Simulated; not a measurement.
Question: All-electron atom: the lawrencium ion Lr4+ in [Hg] 5f13 6p5.5 7s0.5 (fractional occupations, a model configuration). Method: scalar-relativistic Kohn-Sham, LDA (Slater exchange, Perdew-Wang correlation), spin-polarised, spherical densities, finite nucleus; open shells are filled with parallel spins first (spin-orbit coupling, left out, can overturn this in heavy ions); Fermi nuclear charge, rms radius 5.95 fm (estimated from 0.836 A^(1/3) + 0.57 fm); computed with a radial shooting solver on a logarithmic mesh with Libxc functionals. Some entries of the table are withheld. Estimate them.

orbital,occ.,eigenvalue (eV),<r^2> (bohr^2)
1s up,1,-153685.5,0.0001871
1s down,1,-153685.5,0.0001871
2s up,1,-30111.09,0.002751
2s down,1,-30111.05,0.002751
2p up,3,-23873.10,0.002642
2p down,3,-23873.06,0.002642
3s up,1,-7901.590,0.01770
3s down,1,-7901.399,0.01770
3p up,3,-6212.750,0.02001
3p down,3,-6212.548,0.02001
3d up,5,-4995.821,0.01686
3d down,5,-4995.651,0.01686
4s up,1,-2173.638,0.07985
4s down,1,-2173.481,0.07985
4p up,3,-1624.666,0.09670
4p down,3,-1624.515,0.09670
4d up,5,-1161.193,0.1043
4d down,5,-1161.027,0.1043
4f up,7,-701.3142,0.09726
4f down,7,-701.1026,0.09724
5s up,1,-545.7331,0.3198
5s down,1,-545.1785,0.3197
5p up,3,-367.2343,0.4173
5p down,3,-366.5738,0.4171
5d up,5,-205.7405,0.5566
5d down,5,-204.9959,0.5561
6s up,1,-116.4850,1.484
6s down,1,-115.6278,1.484
6p up,3,-73.4461,2.301
6p down,2.5,-72.6238,2.301
5f up,7,-58.3629,1.069
5f down,6,-57.5345,1.068
6d up,0,-38.1077,(1)
7s up,0.5,(2),7.316
6d down,0,-37.2986,(3)
7s down,0,(4),7.370
7p up,0,-27.2210,(5)
7p down,0,-26.5190,(6)

Answer: 
(1) 6d up <r^2> (bohr^2): 4.548
(2) 7s up eigenvalue (eV): -37.3750
(3) 6d down <r^2> (bohr^2): 4.554
(4) 7s down eigenvalue (eV): -36.5524
(5) 7p up <r^2> (bohr^2): 11.21
(6) 7p down <r^2> (bohr^2): 11.47

Timing: the calculation behind this took 0.45 s of wall time on one thread (processor not recorded).
